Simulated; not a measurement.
The numbers below are computed, except where a source is named.
Es IV, configuration [Rn] 5f9 6d1 (not the ground configuration).

Level of theory: scalar-relativistic Kohn-Sham, PBE, spin-polarised, spherical densities, point nucleus; open shells are filled with parallel spins first (spin-orbit coupling, left out, can overturn this in heavy ions) (a radial shooting solver on a logarithmic mesh with Libxc functionals).

Energy parts (eV):
part                       energy
total                  -920536.20
kinetic                1124677.37
electron-nucleus      -2365932.87
Hartree                 335396.35
exchange-correlation    -14677.04

Orbitals (lengths in bohr, moments of r in powers of bohr; <r^-3> diverges for s and p1/2):
orbital  occ.  eigenvalue (eV)      <r>   <1/r>  <r^-3>
1s up       1        -139411.9  0.01216   142.0       -
1s down     1        -139411.9  0.01216   142.0       -
2s up       1        -26855.68  0.05104   33.45       -
2s down     1        -26855.63  0.05104   33.45       -
2p up       3        -21637.18  0.04873   26.56   65420
2p down     3        -21637.14  0.04873   26.56   65420
3s up       1        -6962.745   0.1320   12.21       -
3s down     1        -6962.004   0.1320   12.21       -
3p up       3        -5540.401   0.1382   10.31   16340
3p down     3        -5539.609   0.1382   10.31   16340
3d up       5        -4455.326   0.1262   9.473    1685
3d down     5        -4454.692   0.1262   9.474    1685
4s up       1        -1874.013   0.2837   5.348       -
4s down     1        -1873.531   0.2837   5.347       -
4p up       3        -1411.464   0.3093   4.593    4468
4p down     3        -1411.068   0.3093   4.593    4467
4d up       5        -998.2151   0.3197   4.144   426.0
4d down     5        -997.7676   0.3197   4.144   425.9
4f up       7        -577.7901   0.3100   3.806   98.01
4f down     7        -577.0747   0.3100   3.806   97.99
5s up       1        -457.3900   0.5773   2.466       -
5s down     1        -455.1303   0.5763   2.472       -
5p up       3        -309.8999   0.6545   2.096    1143
5p down     3        -307.0268   0.6532   2.101    1151
5d up       5        -168.9949   0.7548   1.763   91.79
5d down     5        -165.6814   0.7535   1.768   92.45
5f up       7         -39.9559    1.055   1.247   11.75
5f down     2         -36.6215    1.067   1.239   11.64
6s up       1         -92.3579    1.246   1.068       -
6s down     1         -89.3256    1.252   1.061       -
6p up       3         -56.2532    1.540  0.8403   192.6
6p down     3         -53.8185    1.555  0.8309   186.8
6d up       1         -25.7592    2.230  0.5659   8.674
6d down     0         -24.1470    2.274  0.5532   8.124

The highest occupied level is 6d up at -25.759 eV. Spin moment in Bohr magnetons: 6.

The run behind this took 0.42 s of wall time on one thread (processor not recorded).
